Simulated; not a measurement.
Hs4+, 104 electrons, occupied as [Rn] 5f14 6d4 (the NIST ground configuration). Method: scalar-relativistic Kohn-Sham, PBE, spin-polarised, spherical densities, point nucleus; open shells are filled with parallel spins first (spin-orbit coupling, left out, can overturn this in heavy ions); computed with a radial shooting solver on a logarithmic mesh with Libxc functionals.

Local quantities along the radius. ELF = 1/(1 + alpha^2) is the electron localisation function; alpha = (tau - tau_W)/tau_unif compares the Pauli kinetic energy density with that of the uniform gas (summed over spins); -r V(r) is the screened charge that the Kohn-Sham potential of spin up presents (atomic units); s = |grad rho|/(2 (3 pi^2)^(1/3) rho^(4/3)) is the reduced gradient; r v_xc is r times the local exchange-correlation potential of spin up (hartree bohr). tau is taken from the large components.

r (bohr)    ELF    alpha  -r V(r)       s   r v_xc
0.001322  0.999  0.02261    106.9  0.8750  -0.2366
0.001527  0.999  0.02602    106.7  0.8333  -0.2533
0.001777  0.999  0.03060    106.5  0.7972  -0.2725
0.002069  0.999  0.03654    106.2  0.7688  -0.2933
0.002409  0.998  0.04443    106.0  0.7479  -0.3155
0.002782  0.997  0.05449    105.6  0.7348  -0.3375
0.003239  0.995  0.06910    105.3  0.7278  -0.3613
0.00377   0.992  0.08988    104.8  0.7278  -0.3852
0.004354  0.986   0.1183    104.3  0.7339  -0.4074
0.005069  0.974   0.1627    103.8  0.7460  -0.4297
0.005901  0.950   0.2305    103.2  0.7624  -0.4499
0.006815  0.903   0.3284    102.5  0.7785  -0.4667
0.007934  0.810   0.4850    101.7  0.7892  -0.4817
0.009236  0.663   0.7132    100.7  0.7815  -0.4939
0.01067   0.505   0.9898    99.73  0.7418  -0.5036
0.01242   0.380    1.276    98.56  0.6529  -0.5136
0.01446   0.333    1.417    97.24  0.5238  -0.5305
0.0167    0.362    1.327    95.86  0.3999  -0.5658
0.01944   0.464    1.074    94.25  0.3114  -0.6288
0.02263   0.600   0.8164    92.46  0.2836  -0.7054
0.02613   0.703   0.6506    90.58  0.3032  -0.7752
0.03042   0.752   0.5741    88.38  0.3535  -0.8351
0.03541   0.734   0.6016    85.96  0.4165  -0.8740
0.0409    0.644   0.7441    83.45  0.4672  -0.8890
0.04761   0.483    1.034    80.57  0.4737  -0.8871
0.05543   0.361    1.330    77.44  0.3920  -0.8876
0.06453   0.371    1.302    74.11  0.2606  -0.9384
0.07452   0.497    1.005    70.76  0.1949   -1.049
0.08676   0.645   0.7414    67.01  0.2225   -1.169
0.101     0.697   0.6598    63.04  0.3076   -1.240
0.1166    0.625   0.7748    59.11  0.3947   -1.244
0.1358    0.439    1.131    54.81  0.4184   -1.198
0.1581    0.333    1.417    50.41  0.2966   -1.178
0.1826    0.430    1.152    46.26  0.1710   -1.294
0.2125    0.623   0.7779    41.89  0.1854   -1.454
0.2474    0.706   0.6449    37.58  0.2988   -1.534
0.2858    0.647   0.7388    33.64  0.4355   -1.491
0.3327    0.436    1.139    29.66  0.5277   -1.354
0.3873    0.290    1.566    25.87  0.4073   -1.238
0.4473    0.401    1.222    22.58  0.2275   -1.332
0.5207    0.603   0.8112    19.30  0.2284   -1.472
0.6061    0.644   0.7442    16.23  0.3269   -1.521
0.7       0.576   0.8576    13.65  0.4191   -1.480
0.815     0.485    1.030    11.34  0.4761   -1.399
0.9487    0.457    1.091    9.486  0.4947   -1.341
1.096     0.496    1.008    8.123  0.5230   -1.322
1.276     0.549   0.9071    7.037  0.6042   -1.302
1.485     0.554   0.8965    6.243  0.7451   -1.250
1.729     0.498    1.004    5.674  0.9494   -1.155
1.996     0.398    1.230    5.276   1.227   -1.022
2.324     0.265    1.664    4.942   1.679  -0.8364
2.706     0.138    2.497    4.697   2.430  -0.6597
3.125     0.055    4.138    4.582   3.686  -0.5699
3.638     0.014    8.313    4.507   6.278  -0.5041
4.235     0.002    20.65    4.373   11.95  -0.3728
4.891     0.000    61.69    4.228   24.56  -0.2275
5.694     0.000    258.9    4.113   59.93  -0.1126

On this mesh the ELF has minima near r = 0.014, 0.055, 0.16, 0.39, 0.95 bohr, which separate the shells, and maxima near 0.030 (0.75), 0.10 (0.70), 0.25 (0.71), 0.61 (0.64), 1.5 (0.55).

Run time: the calculation behind this took 0.38 s of wall time on one thread of Arm Neoverse V2. The host was shared with other jobs.
